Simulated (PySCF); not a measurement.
# Electron correlation in Th⁸⁰⁺ (thorium, charge +80)

Starting occupation: [Ne]. Computed with PySCF 2.14 in an even-tempered Gaussian basis (16 s from 18 bohr⁻², ratio 2.6; 14 p from 24 bohr⁻², ratio 2.6; 6 d from 24 bohr⁻², ratio 2.8; 3 f from 500 bohr⁻², ratio 2.8), with X2C-1e with screened-nucleus spin-orbit coupling, Gaussian nucleus. Frozen: 1s2; 8 electrons correlated; the 50 highest virtual spinors left out.

MP2 pair energies summed by pair of shells (mhartree):

| pair | energy | share (%) |
| --- | --- | --- |
| 2p1/2-2p3/2 | -112.61 | 32.4 |
| 2p3/2-2p3/2 | -103.82 | 29.8 |
| 2p3/2-2s1/2 | -55.90 | 16.1 |
| 2p1/2-2s1/2 | -32.69 | 9.4 |
| 2p1/2-2p1/2 | -27.23 | 7.8 |
| 2s1/2-2s1/2 | -15.59 | 4.5 |

Total MP2 correlation energy: -347.84 mhartree.

The virtual space was cut to 52 spinors, which keep -286.46 of the -347.84 mhartree of MP2 correlation.

```
  level  correlation energy (mhartree)
   CCSD                        -287.12
    (T)                          -0.01
CCSD(T)                        -287.13
```

Diagnostics: T1 = 1.3e-05, largest double amplitude 0.001.

Is a single reference adequate?

Yes: T1 lies below 0.03 and no double amplitude reaches 0.07.

The coupled-cluster values are those of the cut space; adding the MP2 remainder, -61.38 mhartree, estimates the full space.

At this charge the one-electron X2C treatment keeps the bare 1/r₁₂, with no two-electron picture change or Breit term. The effect here is smaller than on the frozen 1s shell.
